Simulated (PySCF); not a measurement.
What settings do to a single point of La(NO3)3

The sound run of La(NO3)3 (singlet) uses PySCF 2.14.0, RKS PBE0, La lcecp-1-SVP with ECP46, O def2-SVP, N def2-SVP; non-relativistic Hamiltonian with scalar-relativistic core potentials where named; density fitting; no spin-orbit coupling, grid (50, 194), threshold 1e-8 Eh and 55 cycles, at the relaxed geometry:

```xyz
13

La    0.0000    0.0000    0.0000
O     2.2173   -0.1292    1.0642
O     2.2173    0.1291   -1.0642
N     2.9132    0.0000    0.0000
O     4.0957    0.0000    0.0000
O    -0.9968    1.9848    1.0642
O    -1.2205    1.8557   -1.0642
N    -1.4566    2.5229    0.0000
O    -2.0478    3.5470    0.0000
O    -1.2205   -1.8556    1.0642
O    -0.9968   -1.9848   -1.0642
N    -1.4566   -2.5229    0.0000
O    -2.0479   -3.5470    0.0000
```

There La1 has a Mulliken charge of 1.45 e and the dipole about the centre of mass is 0.00 D. Each run below changes one thing and starts from free metal ions and neutral atoms unless it says otherwise; with 55 cycles, smearing, a level shift and second-order steps follow where DIIS fails, and their cycles count. Energy shifts count from the sound run. On f atoms grids over 110 angular points are at least (60, 302).

```
                                                       change    outcome  cycles  energy shift (eV)  largest force component (eV/Å)  charge on La1 (e)  dipole about the centre of mass (D)
                                               grid (99, 590)  converged      10             0.0021                            0.02               1.45                                 0.00
                                       all coordinates × 1.05  converged      10               1.48                            4.95               1.53                                 0.00
                      N4 put 0.8 Å from La1, limit 100 cycles  converged      29             223.21                          935.06               1.38                                 1.50
start from a density of up to 30 smeared cycles (not counted)  converged       7             0.0000                            0.01               1.45                                 0.00
                                              threshold 1e-06  converged       8             0.0000                            0.01               1.45                                 0.00
```

Problem. How does the run with this change end: charge changed by +4, spin kept, limit 94 cycles?

Solution. outcome converged, cycles 39, largest force component (eV/Å) 2.32, charge on La1 (e) 1.91, dipole about the centre of mass (D) 0.59.

Unsound on purpose, so not properties of the compound: charge changed by +4, spin kept, limit 94 cycles; N4 put 0.8 Å from La1, limit 100 cycles.

Forces carry noise of the integration grid, about 0.01 to 0.03 eV/Å.

Time and hardware: 8 timed runs behind this (inputs of 13 atoms) took 12 s to 2.1 min of wall time each (median 23 s), on 4 threads of Intel Xeon 6975P-C (Granite Rapids). The hosts were shared with other jobs, which can slow a run.
